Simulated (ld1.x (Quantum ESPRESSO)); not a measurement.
Logarithmic derivatives: uranium (U), TM semilocal

U (Z = 92), norm-conserving Troullier–Martins (semilocal form), made with ld1.x (Quantum ESPRESSO) 7.5 (PBEsol, non-relativistic). Core [Xe] 4f14 5d10, reference 5f3 6s2 6p6 6d1 7s0 7p0 (charge +2). Waves: 6p (bound): rc 1.80 bohr; 6d (bound): rc 2.80 bohr; 5f (bound): rc 1.40 bohr; 6s (bound): rc 2.95 bohr. Local part: the s channel. Core correction: Bessel-smoothed model core inside 0.70 bohr.

The phase is arctan(r·u′/u) with u = r·R(r), unwrapped; energies in Ry, scanned from -6 to 5 Ry. A pole is an energy at which the radial function vanishes at the test radius. The pseudo phase is shifted by a multiple of π to meet the all-electron one at the reference energy, and phase errors are pseudo minus all-electron; the curves can meet again beyond the range given. Levels narrower than the energy grid can be missing from the lists of poles.

| channel | radius (bohr) | reference energy (Ry) | poles, all-electron | poles, pseudo | unbroken range about the reference energy with phases within 0.05 rad | phase error 1 Ry above the reference energy (rad) |
| --- | --- | --- | --- | --- | --- | --- |
| s | 3.19 | -3.53 | -3.43, 1.93 | -3.43, 0.07 | below -2.2 | -0.025 |
| p | 3.19 | -2.52 | -2.31, 2.92 | -2.31, 2.69 | below -0.1 | -0.001 |
| d | 3.19 | -1.10 | -0.40, 4.96 | -0.41, 4.41 | below 1.2 | -0.004 |
| f | 3.19 | -1.61 | -1.56, 2.27 | -1.56, 2.28 | below 4.5 | +0.000 |

Note: ghost state, extra bound levels that the all-electron valence spectrum of the same l lacks: s at -15.6 eV; the semilocal form is local in each channel, so this says nothing of the separable form that plane-wave codes build from it. A true bound ghost makes a file unfit for plane-wave use.

Phases in the d channel:

| E (Ry) | all-electron | pseudo |
| --- | --- | --- |
| -6.00 | 1.427 | 1.427 |
| -5.48 | 1.419 | 1.419 |
| -4.96 | 1.408 | 1.408 |
| -4.44 | 1.395 | 1.395 |
| -3.92 | 1.378 | 1.377 |
| -3.40 | 1.354 | 1.353 |
| -2.88 | 1.317 | 1.317 |
| -2.36 | 1.252 | 1.251 |
| -1.84 | 1.086 | 1.085 |
| -1.32 | 0.002 | 0.001 |
| -0.80 | -1.392 | -1.393 |
| -0.28 | -1.604 | -1.606 |
| 0.24 | -1.708 | -1.715 |
| 0.76 | -1.816 | -1.834 |
| 1.28 | -2.013 | -2.083 |
| 1.80 | -2.709 | -3.153 |
| 2.32 | -4.067 | -4.265 |
| 2.84 | -4.439 | -4.514 |
| 3.36 | -4.567 | -4.613 |
| 3.88 | -4.633 | -4.670 |
| 4.40 | -4.677 | -4.712 |
| 4.92 | -4.710 | -4.748 |

The phases are scanned on a grid, which can step over a narrow ghost, so a range of agreement may be shorter than given.

Timing: the calculation behind this took 5.7 s of wall time on one thread (processor not recorded).
